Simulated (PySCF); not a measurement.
Species: ZrCp2Cl2, C10H10Cl2Zr (singlet state).
Bonds: Zr1–C2, Zr1–C3, Zr1–C4, Zr1–C5, Zr1–C6, Zr1–C12, Zr1–C13, Zr1–C14, Zr1–C15, Zr1–C16, Zr1–Cl22, Zr1–Cl23, C2–C3, C2–C6, C3–C4, C4–C5, C5–C6, C12–C13, C12–C16, C13–C14, C14–C15, C15–C16. Hydrogens: H7 on C2; H8 on C3; H9 on C4; H10 on C5; H11 on C6; H17 on C12; H18 on C13; H19 on C14; H20 on C15; H21 on C16.

Theory: PBE0-D3(BJ)/def2-SVP geometry optimisation, gas phase, def2 core potentials past Kr in PySCF.

(1) What internal coordinates does the optimisation give?

Results:

(1) 
```
                    bond  length (pm)
          Zr1–C2, Zr1–C3        250.9
 Zr1–C4 and 3 like bonds        252.8
                  Zr1–C5        253.6
Zr1–C6, Zr1–C12, Zr1–C16        249.8
      Zr1–Cl22, Zr1–Cl23        241.5
  C2–C3 and 4 like bonds        141.1
  C2–C6 and 4 like bonds        142.0
  C2–H7 and 9 like bonds        108.9
```

Bonds in one row agree within 1 pm and their mean is given. A selection of angles:
```
        angle  degrees
    C2–Zr1–C3     32.7
    C2–Zr1–C4     54.0
   C2–Zr1–C12     77.3
   C2–Zr1–C13    107.9
   C2–Zr1–C14    129.2
  C2–Zr1–Cl22    117.4
  C2–Zr1–Cl23    126.4
   C3–Zr1–C12    104.9
   C3–Zr1–C13    137.5
   C3–Zr1–C14    143.3
   C3–Zr1–C15    111.4
   C3–Zr1–C16     91.3
  C3–Zr1–Cl22     85.7
  C3–Zr1–Cl23    130.8
    C4–Zr1–C5     32.3
   C4–Zr1–C12    131.2
   C4–Zr1–C13    157.0
   C4–Zr1–C14    169.7
   C4–Zr1–C15    139.9
   C4–Zr1–C16    124.0
  C4–Zr1–Cl22     80.4
  C4–Zr1–Cl23     99.3
   C5–Zr1–C12    115.7
   C5–Zr1–C13    127.5
   C5–Zr1–C15    162.1
  C5–Zr1–Cl22    107.7
   C6–Zr1–C12     83.5
   C6–Zr1–C13    102.9
   C6–Zr1–C14    134.9
   C6–Zr1–C16     99.8
  C6–Zr1–Cl22    134.3
  C6–Zr1–Cl23     93.6
 C13–Zr1–Cl22    122.6
 C14–Zr1–Cl22     90.0
 C16–Zr1–Cl22    102.8
Cl22–Zr1–Cl23     98.3
    Zr1–C2–C3     73.6
     C3–C2–C6    108.0
    Zr1–C3–C4     74.5
    Zr1–C5–C6     72.2
```

Dihedral angles: C2–Zr1–C4–C3 -37° (synclinal); C2–Zr1–C5–C4 -78° (synclinal); C2–Zr1–C12–C13 -159° (antiperiplanar); C2–Zr1–C13–C12 21° (synperiplanar); C2–Zr1–C14–C13 -57° (synclinal); C2–Zr1–C15–C14 -137° (anticlinal); C2–Zr1–C16–C12 -86° (synclinal). The mirror-image conformer, all signs reversed, is as good.

The 10 C–Zr bonds span 2.496 Å (Zr1–C16) to 2.536 Å (Zr1–C5), a spread of 0.040 Å. Zr1 (zirconium bonded to 10 C and 2 Cl) has angles from 32.3° to 169.7°.

Point group: C1 (no symmetry element, even within 0.4 Å). Whether it is a minimum is left open (no frequencies).

Hardware: Arm Neoverse V2, one thread, no GPU, shared host with 96 logical CPUs at a one-minute load of 64. Cost: 15 min wall, 1.7 GiB resident at most. This is the geometry optimisation.
